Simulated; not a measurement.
The numbers below are computed, except where a source is named.
All-electron atom: the fermium ion Fm43+ in [Kr] 4d10 4f11 (the NIST ground configuration). Level of theory: scalar-relativistic Kohn-Sham, LDA (Slater exchange, VWN5 correlation), spin-polarised, spherical densities, finite nucleus; open shells are filled with parallel spins first (spin-orbit coupling, left out, can overturn this in heavy ions); Fermi nuclear charge, rms radius 5.89 fm (estimated from 0.836 A^(1/3) + 0.57 fm) (a radial shooting solver on a logarithmic mesh with Libxc functionals).

Radial electron density D(r) = 4 pi r^2 rho(r):

| r (bohr) | D(r) (e/bohr) | spin D(r) |
|---|---|---|
| 0.000647 | 20.28 | -0.000150 |
| 0.0007354 | 23.80 | -0.000175 |
| 0.0008358 | 27.85 | -0.000204 |
| 0.0009499 | 32.49 | -0.000236 |
| 0.00108 | 37.76 | -0.000273 |
| 0.001227 | 43.71 | -0.000313 |
| 0.001384 | 49.94 | -0.000355 |
| 0.001572 | 57.30 | -0.000403 |
| 0.001787 | 65.37 | -0.000455 |
| 0.002031 | 74.13 | -0.000510 |
| 0.002309 | 83.47 | -0.000566 |
| 0.002624 | 93.25 | -0.000623 |
| 0.002982 | 103.3 | -0.000679 |
| 0.003389 | 113.2 | -0.000732 |
| 0.003852 | 122.7 | -0.000780 |
| 0.004378 | 131.4 | -0.000824 |
| 0.004976 | 138.8 | -0.000864 |
| 0.005656 | 144.3 | -0.000903 |
| 0.006428 | 147.7 | -0.000948 |
| 0.007306 | 148.6 | -0.00101 |
| 0.008303 | 147.0 | -0.00112 |
| 0.009437 | 143.4 | -0.00129 |
| 0.01064 | 138.7 | -0.00154 |
| 0.01209 | 133.4 | -0.00194 |
| 0.01374 | 129.5 | -0.00250 |
| 0.01562 | 128.6 | -0.00324 |
| 0.01775 | 132.1 | -0.00413 |
| 0.02018 | 140.8 | -0.00507 |
| 0.02293 | 154.2 | -0.00587 |
| 0.02607 | 170.5 | -0.00615 |
| 0.02963 | 186.2 | -0.00532 |
| 0.03367 | 197.3 | -0.00232 |
| 0.03827 | 200.5 | 0.00475 |
| 0.04349 | 194.5 | 0.0195 |
| 0.04943 | 181.7 | 0.0492 |
| 0.05618 | 167.5 | 0.107 |
| 0.06386 | 158.9 | 0.219 |
| 0.07258 | 160.6 | 0.424 |
| 0.08183 | 171.3 | 0.757 |
| 0.093 | 185.7 | 1.34 |
| 0.1057 | 193.0 | 2.25 |
| 0.1201 | 185.4 | 3.55 |
| 0.1365 | 163.3 | 5.27 |
| 0.1552 | 136.7 | 7.31 |
| 0.1764 | 118.6 | 9.40 |
| 0.2005 | 116.1 | 11.1 |
| 0.2278 | 124.2 | 12.1 |
| 0.259 | 129.9 | 11.9 |
| 0.2943 | 122.0 | 10.5 |
| 0.3345 | 98.56 | 8.28 |
| 0.3802 | 67.23 | 5.70 |
| 0.4321 | 38.20 | 3.39 |
| 0.4911 | 17.83 | 1.71 |
| 0.5582 | 6.724 | 0.710 |
| 0.6293 | 2.181 | 0.256 |
| 0.7153 | 0.5116 | 0.0677 |
| 0.8129 | 0.09035 | 0.0135 |
| 0.9239 | 0.01161 | 0.00194 |
| 1.05 | 0.001043 | 0.000192 |

D(r) has 4 maxima, at r = 0.00719, 0.0377, 0.107, 0.259 bohr, and minima at 0.0151, 0.0670, 0.191 bohr, inside which lie 1.82, 10.81, 30.44 electrons.

Cost: the calculation behind this took 0.2 s of wall time on one thread (processor not recorded).
